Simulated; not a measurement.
Reactions of C2H5AlBrF (`C[CH2][Al]([F])[Br]`).

Calculated with an electronic-structure code (gas phase, PBE0-D4/def2-TZVP geometries, no zero-point term in ΔE). CBS: MP2 limit from def2 TZ/QZ plus the TZ coupled-cluster correction, frozen cores. This one scheme is used for every species, atoms too. DFT in def2-TZVPP. No spin–orbit coupling; open shells (•) take unrestricted orbitals. Spin–orbit coupling would lower the free atoms: a little for Al, C, F; clearly for Br. def2 core potentials past Kr. Bonds to Br, Sn are less sure, by a few kJ/mol each and by 10 to 20 or more in all where they break to atoms, as the def2 sets lack core-valence functions. Scalar relativity is left out up to krypton. Each species was taken in one conformer, which may not be the lowest.

```csv
reaction,r2SCAN-D4 (kcal/mol),B2PLYP (kcal/mol),PBE0-D4 (kcal/mol)
`C[CH2][Al]([F])[Br]` + `[CH3][SnH2][SiH2]Cl` → `C[CH2][Al]([Cl])[Br]` + `[CH3][SnH2][SiH2]F`,-1.5,-1.5,-1.0
`C[CH2][Al]([F])[Br]` → Al• + Br• + 2 C• + F• + 5 H•,906.8,892.6,901.8
`C[CH2][Al]([F])[Br]` + H₂ → `[F][AlH][Br]` + `CC`,-5.1,-7.4,-5.8
`C[CH2][Al]([F])[Br]` + H₂O → `[OH][Al]([F])[Br]` + `CC`,-33.5,-34.5,-30.9
`C[CH2][Al]([F])[Br]` + HCl → `[F][Al]([Cl])[Br]` + `CC`,-38.4,-38.5,-36.8
`C[CH2][Al]([F])[Br]` + H₂O → `C[CH2][Al]([OH])[F]` + HBr,6.0,4.7,7.4
`C[CH2][Al]([F])[Br]` + CH₃OH → `C[O][Al]([F])[Br]` + `CC`,-32.8,-33.8,-30.4
`C[CH2][Al]([F])[Br]` + NH₃ → `[NH2][Al]([F])[Br]` + `CC`,-23.7,-24.5,-22.1
`C[CH2][Al]([F])[Br]` + `NC(O)=S` → `[NH2][Al]([F])[Br]` + `CCC(O)=S`,-7.3,-9.1,-5.8
`C[CH2][Al]([F])[Br]` + `NCS` → `CCNCS` + `[F][AlH][Br]`,12.6,12.2,12.4
```

**Question.** Give the CCSD(T)/CBS values in the same order. (Best estimate.)

**Answer.** The calculation gave: -1.2, 906.2, -5.7, -32.3, -37.8, 7.0, -32.3, -23.2, -11.0, 12.2 kcal/mol.

Largest T1 diagnostic: 0.018, for Al•.

Wall times of runs on species here (2 to 14 atoms): PBE0-D4/def2-TZVPP single point (21 runs), 0.05 to 8.5 s each on 2 to 4 threads; r2SCAN-D4/def2-TZVPP single point (21 runs), 0.2 to 12 s each on 2 to 4 threads; CCSD(T)/def2-TZVPP single point (21 runs), 0.1 s to 7.7 min each on 2 to 4 threads, plus one NVIDIA H100 GPU for one of the runs; PBE0-D4/def2-TZVP vibrational analysis (17 runs), 0.15 s to 5.9 min each on 2 to 4 threads. They ran on various AMD EPYC and Arm Neoverse processors (where recorded). Some hosts and some GPUs were shared, so the times are rough. The program was a development build.
